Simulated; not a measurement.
Reactions of `C=CB(S)Cl`.

Program: an electronic-structure code. Geometries: PBE0-D4/def2-TZVP. ΔE: electronic, gas phase. CBS: MP2 limit from def2 TZ/QZ plus the TZ coupled-cluster correction, frozen cores. This one scheme is used for every species. Functionals use def2-TZVPP. Elements past krypton have def2 core potentials. For Se, Sn outer-core shells are correlated without core-valence functions, which leaves a few kJ/mol of doubt a bond. Scalar relativity is left out up to krypton. One conformer a species, not always the lowest.

| reaction | PBE-D4 (kJ/mol) | ωB97X-V (kJ/mol) | CCSD(T)/CBS(def2) (kJ/mol) |
| --- | --- | --- | --- |
| `C=CB(S)Cl` + `O[Si](Cl)(Cl)Cl` → `C=CO[Si](Cl)(Cl)Cl` + `SBCl` | 84 | 82 | 91 |
| `C=CB(S)Cl` + `OC(F)Cl` → `SB(Cl)Cl` + `C=CC(O)F` | -72 | -79 | -80 |
| `C=CB(S)Cl` + `B[SeH]` → `B[Se]C=C` + `SBCl` | 50 | 54 | 54 |
| `C=CB(S)Cl` + `C=CCC=O` → `O=CB(S)Cl` + `C=CCC=C` | 50 | 54 | 52 |
| `C=CB(S)Cl` + `BBN` → `NB(S)Cl` + `BBC=C` | 26 | 22 | 24 |
| `C=CB(S)Cl` + `C[SiH](F)CO` → `C=CB(Cl)CO` + `C[SiH](F)S` | 3 | -3 | -2 |
| `C=CB(S)Cl` + `C=[C](F)[SnH2][CH3]` → `C=C(F)B(S)Cl` + `C=[CH][SnH2][CH3]` | 10 | 9 | 8 |

Largest T1 diagnostic: 0.015, for `O=CB(S)Cl`.

Wall-clock times of runs on species here: CCSD(T)/def2-TZVPP single point (21 runs), 6 s to 9.9 min each. They ran on 2 to 4 threads of various AMD EPYC, Arm Neoverse and Intel Xeon processors (where recorded), plus one NVIDIA H100 GPU for 2 of the runs. Some shared hosts and GPUs; development build.
